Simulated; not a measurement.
Species: the plutonium ion Pu9+. Configuration: [Hg] 6p5 (not the ground configuration). All-electron calculation, Dirac Kohn-Sham, PBEsol, spin-unpolarised, spherical densities, finite nucleus; open shells fill j = l - 1/2 first; Fermi nuclear charge, rms radius 5.8948 fm. Program: a radial shooting solver on a logarithmic mesh with Libxc functionals.

Normalised radial functions P(r) = r R(r) (large component), r in bohr:

```
   r/bohr * 5p1/2, o 6p1/2 (the largest magnitude, 1.39, reaches the edge; | marks zero, & curves that meet)
 0.001097                             o*
  0.00169                             o*
 0.002603                             |&
 0.004009                             |o*
 0.006176                             | o*
 0.009513                             |  o *
  0.01465                             |   o  *
  0.02257                             |   o    *
  0.03477                             |  o   *
  0.05355                            &|
  0.08249                  *     o    |
   0.1271                      *   o  |
   0.1957                             |     o     *
   0.3015                             |    o      *
   0.4643          *        o         |
   0.7153  *                      o   |
    1.102                    *        |                 o
    1.697                            *|               o
    2.614                             *  o
    4.026                             &
```

5p1/2: eigenvalue -411.38 eV, 3 radial nodes at r = 0.0506, 0.151, 0.361 bohr, <r> = 0.659 bohr, 90 % of the charge inside 0.935 bohr. 6p1/2: eigenvalue -147.64 eV, 4 radial nodes at r = 0.0504, 0.149, 0.346, 0.768 bohr, <r> = 1.37 bohr, 90 % of the charge inside 1.92 bohr.

The run behind this took 0.14 s on one thread (processor not recorded).
